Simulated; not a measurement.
Reactions of C$_{3}$H$_{7}$BSSi, SMILES `C#CSB[SiH2]C`.

Computed with an electronic-structure code on PBE0-D4/def2-TZVP structures; ΔE is electronic, products minus reactants. CCSD(T)/CBS adds triple-zeta CCSD(T) − MP2 to the extrapolated MP2 energy (def2 sets, frozen cores). This one scheme is used for every species. Elements past krypton have def2 core potentials. For Te outer-core shells are correlated without core-valence functions, which leaves a few kJ/mol of doubt a bond. One conformer a species, not always the lowest. Close contacts that the SMILES don't draw, and that count in the energies: Cl···B 2.17 Å in `C[SiH2]BCCl`.

```csv
reaction,CCSD(T)/CBS(def2) (kJ/mol)
`C#CSB[SiH2]C` + BH₃ → `B[SiH2]C` + `BSC#C`,?
`C#CSB[SiH2]C` + `C[SiH3]` → `C[SiH2]B[SiH3]` + `C#CSC`,129
`C#CSB[SiH2]C` + `CCCl` → `C[SiH2]BCCl` + `C#CSC`,69
`C#CSB[SiH2]C` + `FCS` → `C[SiH2]SCF` + `BSC#C`,-67
`C#CSB[SiH2]C` + `C=N` → `C=N[SiH2]C` + `BSC#C`,-45
`C#CSB[SiH2]C` + H₂ → `B[SiH2]C` + `C#CS`,?
`C#CSB[SiH2]C` + `C[SiH2]F` → `C[SiH2][SiH](C)F` + `BSC#C`,4
`C#CSB[SiH2]C` + CH₃OH → `C[SiH2]BO` + `C#CSC`,-121
`C#CSB[SiH2]C` + `NCN` → `C#CNCN` + `C[SiH2]BS`,?
`C#CSB[SiH2]C` + H₂Te → `C#C[TeH]` + `C[SiH2]BS`,-52
```

Question: Fill in the missing values. (An estimate is asked.)

Answer: Computed: `C#CSB[SiH2]C` + BH₃ → `B[SiH2]C` + `BSC#C`: +14.3 kJ/mol; `C#CSB[SiH2]C` + H₂ → `B[SiH2]C` + `C#CS`: +63.2 kJ/mol; `C#CSB[SiH2]C` + `NCN` → `C#CNCN` + `C[SiH2]BS`: -26.2 kJ/mol.

Largest T1 diagnostic: 0.014, for `C[SiH2]BS`.

Wall times of runs on species here (2 to 14 atoms): PBE0-D4/def2-TZVP relaxation (24 runs), 0.15 s to 2.1 min each; PBE0-D4/def2-TZVP vibrational analysis (20 runs), 0.15 s to 4.9 min each. They ran on 2 to 4 threads of various AMD EPYC, Arm Neoverse and Intel Xeon processors (where recorded). Some hosts were shared with other jobs. The program was a development build.
